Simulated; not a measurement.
Several settings on one geometry of Cr(CH)F3 (CHCrF₃) (that of the charge 0 singlet, PBE0-D4/def2-SVP). The program on 4 threads of Intel Xeon on a shared host; times are rough.

```xyz
6

Cr   -0.0065   -0.0017   -0.4898
C     0.0142    0.0037    1.0828
H     0.0288    0.0074    2.1804
F     1.6314    0.0022   -0.9460
F    -0.8386    1.4177   -0.9185
F    -0.8293   -1.4293   -0.9089
```

Totals from different functionals, basis sets or treatments of relativity can't be compared as stabilities.

The 6-31G sets use Cartesian d functions. Correlated methods freeze 9 core orbitals; core or outer-core shells of Cr are correlated, in sets that lack core-valence functions.

The spins typed aren't always the lowest for that charge.

**Question.** Give the basis size and estimate the energy, ⟨S²⟩, dipole and time of these runs.

| run | method | charge | state | further keys |
| --- | --- | --- | --- | --- |
| 1 | UKS B2GP-PLYP/6-31G | 0 | singlet | scf: {lower_state_search: light}; forces asked |
| 2 | RKS B97/6-31G* | 0 | singlet | forces asked |
| 3 | UKS revPBE/cc-pVDZ | 0 | triplet | scf: {omitted_lower_state_checks: [starts]} |

**Answer.** 
```csv
run,functions,energy (Eh),⟨S²⟩,dipole (D),wall time
1,67,-1381.7503,1.36,2.95,38 s
2,98,-1382.4086,–,2.23,6 s
3,104,-1382.5269,2.01,–,8.6 s
```

At UKS B2GP-PLYP/6-31G the unrestricted singlet has broken spin symmetry (⟨S²⟩ up to 1.36). The restricted singlet is unstable towards broken spin symmetry at other levels; at RKS B97/6-31G* this wasn't settled.
